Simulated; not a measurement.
Reactions of `CO[Si]Br`.

Gas-phase electronic energies from the program, PBE0-D4/def2-TZVP geometries. CBS: MP2 limit from def2 TZ/QZ plus the TZ coupled-cluster correction, frozen cores. This one scheme is used for every species, atoms too. DFT in def2-TZVPP. No spin–orbit coupling; open shells (•) take unrestricted orbitals. Spin–orbit coupling would lower the free atoms: a little for C, O, Si; clearly for Br. For Br outer-core shells are correlated without core-valence functions, so the limit isn't a true one: a few kJ/mol of doubt a bond, and 10 to 20 or more in all where bonds break to atoms. Scalar relativity is left out up to krypton. One conformer a species, not always the lowest.

```tsv
reaction	ωB97X-V (kJ/mol)	HF/CBS(def2) (kJ/mol)	CCSD(T)/CBS(def2) (kJ/mol)
`CO[Si]Br` + `O[SiH3]` → `[SiH3]O[Si]Br` + CH₃OH	-5	-12	-7
`CO[Si]Br` → Br• + C• + 3 H• + O• + Si•	2535	1806	2542
`CO[Si]Br` + H–F → `CO[Si]F` + HBr	-48	-58	-38
`CO[Si]Br` + `C1CSC1` → `CC1CCS1` + `O[Si]Br`	-59	-51	-65
`CO[Si]Br` → `[SiH]Br` + `C=O`	278	245	274
`CO[Si]Br` + H₂ → `[SiH]Br` + CH₃OH	149	128	149
`CO[Si]Br` + H₂ → `CO[SiH]` + HBr	136	120	141
`CO[Si]Br` + `BB(C)C` → `C[Si]Br` + `BB(C)OC`	32	30	29
`CO[Si]Br` → `[CH2]` (triplet) + `O[Si]Br`	399	247	385
`CO[Si]Br` + `[SiH3]N[SiH3]` → `[SiH3]N([SiH3])[Si]Br` + CH₃OH	43	61	35
```

Largest T1 diagnostic: 0.015, for `CO[SiH]`.

Wall times of runs on species here: PBE0-D4/def2-TZVP vibrational analysis (18 runs), 0.15 s to 2.8 min each. They ran on 2 to 4 threads of various AMD EPYC and Arm Neoverse processors (where recorded), plus one NVIDIA H100 GPU for one of the runs. Some shared hosts and GPUs; development build.
